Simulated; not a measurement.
Input (r2SCAN0/def2-TZVPD):

Input:
```yaml
crystal:
  periodic: [false, false, false]
  atoms:
    - {symbol: C, position_ang: [-1.56289751, 0.07488891, -0.02921117]}
    - {symbol: C, position_ang: [-0.35967586, -0.44105238, -0.71570794]}
    - {symbol: C, position_ang: [0.95593966, -0.09731581, -0.06182134]}
    - {symbol: O, position_ang: [1.07916202, 0.54670366, 0.94593619]}
    - {symbol: H, position_ang: [-1.46340044, 0.65405543, 0.87601448]}
    - {symbol: H, position_ang: [-2.54601833, -0.12457396, -0.42903952]}
    - {symbol: H, position_ang: [-0.29230953, -0.09028344, -1.75903592]}
    - {symbol: H, position_ang: [-0.37919533, -1.53842485, -0.82296003]}
    - {symbol: H, position_ang: [1.84742969, -0.49352672, -0.59202579]}
basis:
  gaussian:
    orbitals: def2-TZVPD
hamiltonian:
  xc: {name: r2SCAN0}
magnetization: {spin_polarized: true, initial_magnetization: 1}
output: {forces: true}
```

Output:

```
Functional definition: r2SCAN0
integrals: 0.08 GiB planned
961 factors; their error is unknown
mean field: 1.17 GiB planned
mean field evaluation 1: about -5230.1653 eV, gradient 3.7e1 eV
mean field evaluation 2: about -5226.9092 eV, gradient 4.8e1 eV
mean field evaluation 4: about -5235.9509 eV, gradient 2.5e0 eV
mean field evaluation 8: about -5235.9862 eV, gradient 8.1e-2 eV
mean field evaluation 16: about -5235.9748 eV, gradient 1.3e-3 eV
mean field -5235.97475264 eV, -192.4185230883 hartree, gradient 2.3e-5 eV, S^2 0.757535; 0 other end points of the search recorded, 0 dependent functions left out
the calculation of the forces begins
reference -5235.97476668 eV, -192.4185236044 hartree; 16, 15 occupied and 180, 181 virtual orbitals, 961 factors
Total energy: -5235.97476668 eV, -192.4185236044 hartree
Atom 0 at    -1.562898     0.074889    -0.029211 Å, force     0.064268    -0.006141    -0.003535 eV/Å
Atom 1 at    -0.359676    -0.441052    -0.715708 Å, force     0.088966     0.021887     0.042118 eV/Å
Atom 2 at     0.955940    -0.097316    -0.061821 Å, force    -0.092370     0.257734     0.390149 eV/Å
Atom 3 at     1.079162     0.546704     0.945936 Å, force    -0.109075    -0.390338    -0.613991 eV/Å
Atom 4 at    -1.463400     0.654055     0.876014 Å, force     0.013727    -0.056542    -0.086198 eV/Å
Atom 5 at    -2.546018    -0.124574    -0.429040 Å, force     0.108852     0.012908     0.030073 eV/Å
Atom 6 at    -0.292310    -0.090283    -1.759036 Å, force     0.007295    -0.036054     0.142193 eV/Å
Atom 7 at    -0.379195    -1.538425    -0.822960 Å, force     0.018060     0.143384     0.026205 eV/Å
Atom 8 at     1.847430    -0.493527    -0.592026 Å, force    -0.099724     0.053161     0.072986 eV/Å
Dipole moment:    -0.152489    -0.310406    -0.494363 e Å
```
